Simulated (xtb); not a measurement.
F3Gd, charge +1, triplet, at a GFN2-xTB geometry of the parent state (such geometries of metal compounds can be far from the true shape) (GFN-xTB holds the 4f electrons in the core, so unpaired electrons go into valence orbitals and the state isn't the physical one) (a state made from the parent by changing its charge; the spin is typed, not shown lowest); xtb 6.7.1 with GFN0-xTB.

Input for xtb:
```
$ xtb mol.xyz --gfn 0 --chrg 1 --uhf 2 --json

# file mol.xyz
4

Gd     0.16090987    -0.19183516    -0.35220894
F     -1.72584718    -0.05273151     0.73507864
F     -0.65338502     1.74166647     0.24770069
F      1.23498424    -0.32477386     1.52181756
```

The log (banner, timings and long lists left out):

```
   ID    Z sym.   atoms
    1   64 Gd     1
    2    9 F      2-4

           -------------------------------------------------
          |                Calculation Setup                |
           -------------------------------------------------

           -------------------------------------------------
          |                 G F N 0 - x T B                 |
           -------------------------------------------------

          ...................................................
          :                      SETUP                      :
          :.................................................:
          :  # basis functions                  22          :
          :  # atomic orbitals                  21          :
          :  # shells                            9          :
          :  # electrons                        23          :
          :  electronic temp.          300.0000000     K    :
          :  accuracy                    1.0000000          :
          :  -> integral cutoff          0.2500000E+02      :
          :  -> integral neglect         0.1000000E-07      :
          ...................................................

         :::::::::::::::::::::::::::::::::::::::::::::::::::::
         ::                     SUMMARY                     ::
         :::::::::::::::::::::::::::::::::::::::::::::::::::::
         :: total energy             -11.192811648965 Eh    ::
         :: gradient norm              0.023374741375 Eh/a0 ::
         :: HOMO-LUMO gap              4.362514891341 eV    ::
         ::.................................................::
         :: H0 energy                -12.365563714857 Eh    ::
         :: repulsion energy           0.004590014943 Eh    ::
         :: electrostat energy         1.168636718582 Eh    ::
         :: -> Gsolv                   0.000000000000 Eh    ::
         ::    -> Gsasa                0.000000000000 Eh    ::
         ::    -> Gshift               0.000000000000 Eh    ::
         :: dispersion energy         -0.000474667633 Eh    ::
         :: short-range corr.          0.000000000000 Eh    ::
         :: add. restraining           0.000000000000 Eh    ::
         :: total charge               1.000000000000 e     ::
         :::::::::::::::::::::::::::::::::::::::::::::::::::::

           -------------------------------------------------
          |                Property Printout                |
           -------------------------------------------------

    * Orbital Energies and Occupations

         #    Occupation            Energy/Eh            Energy/eV
      -------------------------------------------------------------
         1        2.0000           -0.8456917             -23.0124
         2        2.0000           -0.7964771             -21.6732
         3        2.0000           -0.7783606             -21.1803
         4        2.0000           -0.4503956             -12.2559
         5        2.0000           -0.4460013             -12.1363
         6        1.9995           -0.4431443             -12.0586
         7        1.9984           -0.4419541             -12.0262
         8        1.9979           -0.4417295             -12.0201
         9        1.9978           -0.4416768             -12.0186
        10        1.9935           -0.4406513             -11.9907
        11        1.9932           -0.4406045             -11.9895
        12        1.0197           -0.4321525             -11.7595 (HOMO)
        13                         -0.2718330              -7.3970 (LUMO)
        14                         -0.2621125              -7.1324
        15                         -0.2592855              -7.0555
        16                         -0.2081090              -5.6629
        17                         -0.1997797              -5.4363
        18                         -0.1948618              -5.3025
        19                          0.0904398               2.4610
        20                          0.2277051               6.1962
        21                          0.4178409              11.3700
      -------------------------------------------------------------
                  HL-Gap            0.1603195 Eh            4.3625 eV
             Fermi-level            0.0000000 Eh            0.0000 eV

     #   Z          covCN         q      C6AA      α(0)
     1  64 Gd       1.872     1.662   295.032    39.504
     2   9 F        0.627    -0.214    11.459     3.903
     3   9 F        0.627    -0.214    11.459     3.903
     4   9 F        0.624    -0.234    11.669     3.938

 Mol. C6AA /au·bohr⁶  :        693.344478
 Mol. C8AA /au·bohr⁸  :      73681.560323
 Mol. α(0) /au        :         51.248054

Wiberg/Mayer (AO) data.
largest (>0.10) Wiberg bond orders for each atom

 ---------------------------------------------------------------------------
     #   Z sym  total        # sym  WBO       # sym  WBO       # sym  WBO
 ---------------------------------------------------------------------------
     1  64 Gd   1.208 --     4 F    0.439     2 F    0.385     3 F    0.385
     2   9 F    0.886 --     3 F    0.493     1 Gd   0.385
     3   9 F    0.886 --     2 F    0.493     1 Gd   0.385
     4   9 F    0.454 --     1 Gd   0.439
 ---------------------------------------------------------------------------

Topologies differ in total number of bonds
Writing topology from bond orders to xtbtopo.mol

 dipole moment from electron density (au)
     X       Y       Z
   0.6854  -1.8690  -5.3728  total (Debye):   14.564

           -------------------------------------------------
          | TOTAL ENERGY              -11.192811648965 Eh   |
          | GRADIENT NORM               0.023374741375 Eh/α |
          | HOMO-LUMO GAP               4.362514891341 eV   |
           -------------------------------------------------

normal termination of xtb
```
